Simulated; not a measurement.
Kinetic energies: the exact non-interacting value of the Kohn-Sham orbitals and orbital-free approximations, in hartree. Species: Te16+ [Kr]; Au [Xe] 4f14 5d10 6s1; Re [Xe] 4f14 5d5 6s2; Xe [Xe]. Calculated with a radial shooting solver on a logarithmic mesh with Libxc functionals: non-relativistic Kohn-Sham, LDA (Slater exchange, Perdew-Wang correlation), spin-polarised, spherical densities, point nucleus. Every spin shell is full or empty, so the densities are truly spherical. Functionals are evaluated on that one density, not self-consistently.

| functional | Te16+ | Au | Re | Xe |
|---|---|---|---|---|
| exact | 6510.67 | 17854.7 | 15774.7 | 7225.10 |
| Thomas-Fermi | 6163.9 | 17025 | 15025 | 6850.1 |
| von Weizsacker | 2718.6 | 6343.9 | 5707.2 | 2924.5 |
| TF + vW | 8882.5 | 23369 | 20733 | 9774.6 |
| TF + vW/9 | 6465.9 | 17730 | 15660 | 7175.1 |
| TF + vW/5 | 6707.6 | 18294 | 16167 | 7435.0 |
| LC94 | 6514.3 | 17856 | 15772 | 7228.6 |
| APBEK | 6517.7 | 17860 | 15776 | 7232.1 |
| revAPBEK | 6529.4 | 17885 | 15799 | 7244.4 |
| Perdew 92 | 6466.5 | 17731 | 15661 | 7175.7 |
| Thakkar | 6472.9 | 17714 | 15649 | 7180.4 |
| Pearson | 6449.5 | 17702 | 15634 | 7159.2 |
| LKT | 7767.1 | 20704 | 18340 | 8567.4 |
| PG1 | 7498.6 | 20075 | 17775 | 8277.7 |
| DePristo-Kress | 6504.3 | 17817 | 15738 | 7216.2 |
| Ernzerhof | 6485.0 | 17768 | 15694 | 7194.1 |

Cost: 4 timed runs behind this took 0.15 to 0.26 s of wall time each, on one thread (processor not recorded).
